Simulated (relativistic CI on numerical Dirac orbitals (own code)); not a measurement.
Energy levels of Rg LXXXII

Method of calculation: Dirac-Coulomb-Breit CI, KLI orbitals optimised for each configuration, model QED (radiative potential, 1s self-energy scaled to tabulated hydrogen-like ionisation energies up to Z = 110 and extrapolated), unscaled Slater integrals (own radial code, finite nucleus).

Configuration list (outside the closed core [Ar]): 3d¹⁰4s², 3d¹⁰4s4p, 3d¹⁰4p², 3d¹⁰4s4d, 3d¹⁰4s4f, 3d¹⁰4d², 3d¹⁰4f², 3d¹⁰4p4d, 3d¹⁰4p4f, 3d¹⁰4d4f, 3d¹⁰4s5s, 3d¹⁰4s5p, 3d¹⁰4s5d, 3d¹⁰4s5f, 3d¹⁰4s5g, 3d¹⁰4s6s, 3d⁹4s²4p, 3d¹⁰4s6p, 3d¹⁰4s6d, 3d¹⁰4s6f, 3d⁹4s²4d, 3d¹⁰4s7s, 3d⁹4s²4f, 3d⁹4s²5s, 3d⁹4s²5p, 3d⁹4s²5d. Double excitations out of closed p, d and f shells are left out; levels of such configurations are missing from the list, as are those of other unlisted configurations, and high levels can miss mixing partners. These lack a partner that the ground configuration has and come out too high: 3d⁹4s²4p, 3d⁹4s²4d, 3d⁹4s²4f, 3d⁹4s²5s, 3d⁹4s²5p.

```csv
No.,Configuration,Term,J,E (eV),%,Landé g
1,3d¹⁰4s²,¹S,0,0.00,100,
2,3d¹⁰4s4p,³P°,0,183.95,100,
3,3d¹⁰4s4p,³P°,1,199.22,69,1.321
4,3d¹⁰4p²,³P,0,417.13,67,
5,3d¹⁰4s4p,³P°,2,1107.78,100,1.484
6,3d¹⁰4s4p,¹P°,1,1136.36,69,1.144
7,3d¹⁰4p²,³P,1,1326.77,100,1.487
8,3d¹⁰4p²,¹D,2,1328.77,64,1.145
9,3d¹⁰4s4d,³D,1,1404.87,100,0.486
10,3d¹⁰4s4d,³D,2,1415.12,65,1.099
11,3d¹⁰4s4d,³D,3,1571.25,100,1.319
12,3d¹⁰4s4d,¹D,2,1586.08,66,1.046
13,3d¹⁰4p4d,³F°,2,1598.23,75,0.747
14,3d¹⁰4p4d,³D°,1,1630.67,51,0.818
15,3d¹⁰4p4d,³P°,2,1782.66,48,1.275
16,3d¹⁰4p4d,³F°,3,1784.13,46,1.095
17,3d¹⁰4s4f,³F°,2,1869.18,100,0.655
18,3d¹⁰4s4f,³F°,3,1872.46,67,1.042
19,3d¹⁰4s4f,³F°,4,1921.79,100,1.237
20,3d¹⁰4s4f,¹F°,3,1931.09,66,1.018
21,3d¹⁰4p4f,³G,3,2071.02,73,0.810
22,3d¹⁰4p4f,³F,2,2083.41,45,0.875
23,3d¹⁰4p4f,³D,3,2130.80,54,1.190
24,3d¹⁰4p4f,³G,4,2132.91,42,1.071
25,3d¹⁰4p²,³P,2,2253.22,66,1.315
26,3d¹⁰4p²,¹S,0,2268.71,67,
27,3d¹⁰4p4d,³D°,2,2534.50,52,1.041
28,3d¹⁰4p4d,³P°,0,2540.26,100,
29,3d¹⁰4p4d,³P°,1,2542.47,56,1.074
30,3d¹⁰4p4d,³F°,3,2543.24,52,1.064
```

Energies count from the lowest computed level; ° marks odd parity.

The mean weight of the leading LS term, summed over parents, in these 30 levels is 72 %, and that of the leading jj configuration (from the same eigenvectors) 99 %, so jj coupling describes them better and the LS labels are nominal.

At this charge energies of transitions that change n are usually good to better than 1 %, and those within a shell (Δn = 0) to a few per cent.

LS names give the leading component of a level, which can be under half, so a name can repeat, a term be missing and a line seem to break the LS rules.

Cost: the calculation behind this took 1.5 s (wall time) on one thread of Intel Xeon 6975P-C (Granite Rapids). The host was shared, so the time is rough.
